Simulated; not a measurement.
All-electron atom: Th LXVII in [Ar] 3d6 (the NIST ground configuration). Calculated with a radial shooting solver on a logarithmic mesh with Libxc functionals: scalar-relativistic Kohn-Sham, LB94 model potential, spin-polarised, spherical densities, finite nucleus; open shells are filled with parallel spins first (spin-orbit coupling, left out, can overturn this in heavy ions); Fermi nuclear charge, rms radius 5.7848 fm.

Unscreened Slater integrals over Kohn-Sham orbitals (cm^-1). They are taken over the spin-up orbitals. Empty in this configuration: 4s.

| integral | value |
|---|---|
| F0(3d,3d) | 1479900 |
| F2(3d,3d) | 763210 |
| F4(3d,3d) | 493290 |
| F0(3d,3p) | 1378200 |
| F2(3d,3p) | 661300 |
| G1(3d,3p) | 708180 |
| G3(3d,3p) | 473460 |
| F0(3d,3s) | 1388400 |
| G2(3d,3s) | 573460 |
| F0(3d,4s) | 864280 |
| G2(3d,4s) | 86852 |
| F0(3p,3p) | 1320600 |
| F2(3p,3p) | 658150 |
| F0(3p,3s) | 1326400 |
| G1(3p,3s) | 865320 |
| F0(3p,4s) | 847360 |
| G1(3p,4s) | 90788 |
| F0(3s,3s) | 1335300 |
| F0(3s,4s) | 849240 |
| G0(3s,4s) | 69763 |
| F0(4s,4s) | 693730 |

Derived for the open shells (J is the average intra-shell exchange parameter used in DFT+U). 3d: Racah B = F2/49 - 5 F4/441 = 9983 cm^-1, C = 35 F4/441 = 39150 cm^-1, C/B = 3.92, F4/F2 = 0.646, J = (F2 + F4)/14 = 89750 cm^-1.

Run time: the run behind this took 0.14 s of wall time on one thread (processor not recorded).
